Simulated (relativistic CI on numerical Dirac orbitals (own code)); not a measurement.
Forbidden lines of Cm XLII

These numbers are calculated, not measured: Dirac-Coulomb-Breit CI, orbitals from a KLI potential per configuration, model QED, unscaled Slater integrals (own radial code, finite nucleus).

Configuration list (outside the closed core [Ar] 3d10): 4s2 4p6 4d10 4f9, 4s2 4p6 4d9 4f10, 4s2 4p6 4d10 4f7 5s2, 4s2 4p5 4d10 4f10, 4s 4p6 4d10 4f10, 4p6 4d10 4f11, 4p6 4d10 4f10 5s. Levels of other configurations are missing.

```tsv
λ vac (Å)	Lower	Upper	Type	A (s⁻¹)	E lower (cm⁻¹)	E upper (cm⁻¹)
508.25	4s2 4p6 4d10 4f9 6H°_15/2 [1]	4s2 4p6 4d10 4f9 2K°_15/2 [22]	M1	3.83e+02	0.0	196753.3
557.46	4s2 4p6 4d10 4f9 4F°_9/2 [2]	4s2 4p6 4d10 4f9 4G°_7/2 [27]	M1	4.46e+03	33244.8	212631.3
561.63	4s2 4p6 4d10 4f9 6H°_15/2 [1]	4s2 4p6 4d10 4f9 4H°_13/2 [17]	M1	1.51e+04	0.0	178053.0
626.68	4s2 4p6 4d10 4f9 4G°_11/2 [3]	4s2 4p6 4d10 4f9 2H°_9/2 [24]	M1	2.97e+03	43849.7	203419.6
657.59	4s2 4p6 4d10 4f9 4F°_9/2 [2]	4s2 4p6 4d10 4f9 2H°_9/2 [20]	M1	2.98e+04	33244.8	185314.1
658.07	4s2 4p6 4d10 4f9 6H°_15/2 [1]	4s2 4p6 4d10 4f9 4K°_17/2 [12]	M1	9.62e+03	0.0	151960.2
665.59	4s2 4p6 4d10 4f9 2P°_3/2 [4]	4s2 4p6 4d10 4f9 2F°_5/2 [26]	M1	1.17e+03	62076.0	212319.6
666.78	4s2 4p6 4d10 4f9 4F°_9/2 [2]	4s2 4p6 4d10 4f9 2I°_11/2 [18]	M1	2.45e+03	33244.8	183220.2
673.28	4s2 4p6 4d10 4f9 2P°_3/2 [4]	4s2 4p6 4d10 4f9 4F°_3/2 [25]	M1	5.76e+03	62076.0	210602.1
706.89	4s2 4p6 4d10 4f9 4G°_11/2 [3]	4s2 4p6 4d10 4f9 2H°_9/2 [20]	M1	7.19e+03	43849.7	185314.1
717.51	4s2 4p6 4d10 4f9 4G°_11/2 [3]	4s2 4p6 4d10 4f9 2I°_11/2 [18]	M1	3.09e+04	43849.7	183220.2
745.14	4s2 4p6 4d10 4f9 4G°_11/2 [3]	4s2 4p6 4d10 4f9 4H°_13/2 [17]	M1	1.90e+03	43849.7	178053.0
756.81	4s2 4p6 4d10 4f9 2P°_3/2 [4]	4s2 4p6 4d10 4f9 4P°_3/2 [21]	M1	2.36e+04	62076.0	194210.4
808.06	4s2 4p6 4d10 4f9 6H°_15/2 [1]	4s2 4p6 4d10 4f9 6H°_15/2 [8]	M1	4.33e+04	0.0	123753.1
816.72	4s2 4p6 4d10 4f9 2P°_3/2 [4]	4s2 4p6 4d10 4f9 4G°_5/2 [19]	M1	1.03e+03	62076.0	184516.9
884.45	4s2 4p6 4d10 4f9 2D°_5/2 [5]	4s2 4p6 4d10 4f9 4G°_7/2 [27]	M1	6.65e+03	99566.8	212631.3
886.90	4s2 4p6 4d10 4f9 2D°_5/2 [5]	4s2 4p6 4d10 4f9 2F°_5/2 [26]	M1	1.64e+03	99566.8	212319.6
900.61	4s2 4p6 4d10 4f9 2D°_5/2 [5]	4s2 4p6 4d10 4f9 4F°_3/2 [25]	M1	7.81e+02	99566.8	210602.1
923.07	4s2 4p6 4d10 4f9 6H°_15/2 [1]	4s2 4p6 4d10 4f9 6H°_13/2 [6]	M1	4.51e+04	0.0	108334.4
940.86	4s2 4p6 4d10 4f9 6H°_13/2 [6]	4s2 4p6 4d10 4f9 4I°_11/2 [28]	M1	2.06e+04	108334.4	214620.4
940.96	4s2 4p6 4d10 4f9 4F°_9/2 [2]	4s2 4p6 4d10 4f9 6F°_9/2 [11]	M1	8.67e+03	33244.8	139519.8
955.24	4s2 4p6 4d10 4f9 4F°_9/2 [2]	4s2 4p6 4d10 4f9 4F°_7/2 [10]	M1	4.47e+04	33244.8	137930.9
975.85	4s2 4p6 4d10 4f9 2F°_7/2 [7]	4s2 4p6 4d10 4f9 4G°_7/2 [27]	M1	3.17e+03	110156.6	212631.3
978.83	4s2 4p6 4d10 4f9 2F°_7/2 [7]	4s2 4p6 4d10 4f9 2F°_5/2 [26]	M1	7.28e+02	110156.6	212319.6
981.46	4s2 4p6 4d10 4f9 2D°_5/2 [5]	4s2 4p6 4d10 4f9 6P°_7/2 [23]	M1	3.55e+03	99566.8	201455.8
1018.4	4s2 4p6 4d10 4f9 2P°_3/2 [4]	4s2 4p6 4d10 4f9 4D°_5/2 [16]	M1	2.00e+04	62076.0	160273.5
1024.1	4s2 4p6 4d10 4f9 4F°_9/2 [2]	4s2 4p6 4d10 4f9 6F°_11/2 [9]	M1	1.21e+04	33244.8	130889.4
1045.3	4s2 4p6 4d10 4f9 4G°_11/2 [3]	4s2 4p6 4d10 4f9 6F°_9/2 [11]	M1	3.12e+04	43849.7	139519.8
1056.6	4s2 4p6 4d10 4f9 2D°_5/2 [5]	4s2 4p6 4d10 4f9 4P°_3/2 [21]	M1	1.10e+04	99566.8	194210.4
1058.2	4s2 4p6 4d10 4f9 2P°_3/2 [4]	4s2 4p6 4d10 4f9 4D°_1/2 [14]	M1	3.64e+04	62076.0	156576.3
1072.2	4s2 4p6 4d10 4f9 2F°_7/2 [7]	4s2 4p6 4d10 4f9 2H°_9/2 [24]	M1	5.39e+02	110156.6	203419.6
1095.3	4s2 4p6 4d10 4f9 2F°_7/2 [7]	4s2 4p6 4d10 4f9 6P°_7/2 [23]	M1	8.86e+03	110156.6	201455.8
1148.9	4s2 4p6 4d10 4f9 4G°_11/2 [3]	4s2 4p6 4d10 4f9 6F°_11/2 [9]	M1	5.61e+03	43849.7	130889.4
1177.2	4s2 4p6 4d10 4f9 2D°_5/2 [5]	4s2 4p6 4d10 4f9 4G°_5/2 [19]	M1	2.19e+04	99566.8	184516.9
1338.7	4s2 4p6 4d10 4f9 4F°_7/2 [10]	4s2 4p6 4d10 4f9 4G°_7/2 [27]	M1	5.70e+02	137930.9	212631.3
1344.8	4s2 4p6 4d10 4f9 2F°_7/2 [7]	4s2 4p6 4d10 4f9 4G°_5/2 [19]	M1	5.30e+03	110156.6	184516.9
1369.9	4s2 4p6 4d10 4f9 6H°_15/2 [8]	4s2 4p6 4d10 4f9 2K°_15/2 [22]	M1	6.83e+02	123753.1	196753.3
1434.3	4s2 4p6 4d10 4f9 6H°_13/2 [6]	4s2 4p6 4d10 4f9 4H°_13/2 [17]	M1	1.60e+03	108334.4	178053.0
1550.8	4s2 4p6 4d10 4f9 4G°_11/2 [3]	4s2 4p6 4d10 4f9 6H°_13/2 [6]	M1	2.19e+03	43849.7	108334.4
1574.2	4s2 4p6 4d10 4f9 4F°_7/2 [10]	4s2 4p6 4d10 4f9 6P°_7/2 [23]	M1	1.06e+03	137930.9	201455.8
1614.6	4s2 4p6 4d10 4f9 6F°_9/2 [11]	4s2 4p6 4d10 4f9 6P°_7/2 [23]	M1	3.53e+03	139519.8	201455.8
1841.6	4s2 4p6 4d10 4f9 6H°_15/2 [8]	4s2 4p6 4d10 4f9 4H°_13/2 [17]	M1	1.11e+03	123753.1	178053.0
1995.3	4s2 4p6 4d10 4f9 2F°_7/2 [7]	4s2 4p6 4d10 4f9 4D°_5/2 [16]	M1	2.78e+03	110156.6	160273.5
2146.6	4s2 4p6 4d10 4f9 4F°_7/2 [10]	4s2 4p6 4d10 4f9 4G°_5/2 [19]	M1	1.02e+03	137930.9	184516.9
3545.2	4s2 4p6 4d10 4f9 6H°_15/2 [8]	4s2 4p6 4d10 4f9 4K°_17/2 [12]	M1	2.37e+02	123753.1	151960.2
```

Terms are leading LS components. Brackets give the number of a level in order of energy, since labels repeat. The list gives strong lines, with weight on those to low levels, among the lowest 200 of 2570 levels, so that lines to higher ones, which can be the strongest, are missing. Levels whose partners in the same complex of configurations lie outside the list can be far off, and so can their lines. Rates are taken at the computed energies, electric ones in the length gauge.

At this charge energies of transitions that change n are usually good to better than 1 %, and those within a shell (Δn = 0) to a few per cent.

LS names give the leading component of a level, which can be under half, so a name can repeat, a term be missing and a line seem to break the LS rules.

Timing: the calculation behind this needed 1.6 s of wall time on one thread (processor not recorded).
